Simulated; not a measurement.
Ac V, 85 electrons, occupied as [Hg] 6p5 (the NIST ground configuration).

Calculated with a radial shooting solver on a logarithmic mesh with Libxc functionals: Dirac Kohn-Sham, PBE, spin-unpolarised, spherical densities, finite nucleus; open shells are shared between the two j in proportion to 2j + 1; Fermi nuclear charge, rms radius 5.6697 fm.

Energy parts (eV):
part                       energy
total                  -701249.86
kinetic                 843518.54
electron-nucleus      -1793085.00
Hartree                 260542.49
exchange-correlation    -12225.89

Orbitals (lengths in bohr, moments of r in powers of bohr):
orbital,occ.,eigenvalue (eV),<r>,<1/r>,small-component weight
1s1/2,2,-106792.7,0.01434,115.6,1.18e-01
2s1/2,2,-19724.58,0.05946,29.03,2.76e-02
2p1/2,2,-19015.76,0.04833,29.00,2.77e-02
2p3/2,4,-15766.28,0.05815,21.93,2.38e-02
3s1/2,2,-4944.356,0.1547,10.60,9.42e-03
3p1/2,2,-4618.980,0.1455,10.51,9.38e-03
3p3/2,4,-3877.024,0.1632,8.649,8.22e-03
3d3/2,4,-3349.687,0.1410,8.552,8.11e-03
3d5/2,6,-3196.586,0.1463,8.163,7.81e-03
4s1/2,2,-1254.753,0.3376,4.534,3.37e-03
4p1/2,2,-1109.031,0.3365,4.426,3.27e-03
4p3/2,4,-918.9691,0.3723,3.785,2.82e-03
4d3/2,4,-683.5026,0.3709,3.600,2.61e-03
4d5/2,6,-648.2567,0.3819,3.464,2.50e-03
4f5/2,6,-339.7318,0.3760,3.181,2.16e-03
4f7/2,8,-330.8534,0.3816,3.129,2.11e-03
5s1/2,2,-296.4100,0.7149,1.981,1.04e-03
5p1/2,2,-241.4562,0.7476,1.869,9.46e-04
5p3/2,4,-198.7763,0.8272,1.635,7.98e-04
5d3/2,4,-118.3165,0.9421,1.406,6.14e-04
5d5/2,6,-112.1079,0.9710,1.357,5.82e-04
5f5/2,0,-32.9580,1.564,0.8342,2.36e-04
5f7/2,0,-32.3686,1.592,0.8180,2.28e-04
6s1/2,2,-73.8713,1.571,0.8424,2.54e-04
6p1/2,1.66667,-57.9910,1.738,0.7530,2.07e-04
6p3/2,3.33333,-50.4530,1.926,0.6683,1.72e-04
6d3/2,0,-30.8443,2.494,0.5096,1.05e-04
6d5/2,0,-30.0123,2.559,0.4960,1.00e-04
7s1/2,0,-28.3016,3.243,0.3986,7.31e-05
7p1/2,0,-23.4497,3.624,0.3567,6.10e-05
7p3/2,0,-21.4902,3.905,0.3296,5.44e-05

The highest occupied level is 6p3/2 at -50.453 eV. The density falls to 0.001 e/bohr^3 at r = 3.54 bohr. Summed over all electrons, <r^2> = 46.48 bohr^2, which gives a Langevin (diamagnetic) susceptibility term of -36.8 x 10^-6 cm^3/mol.

Run on one thread of a shared host, so times are rough (Arm Neoverse V2): 0.19 s of CPU time, 0.19 s wall, 15 iterations on 2266 mesh points.
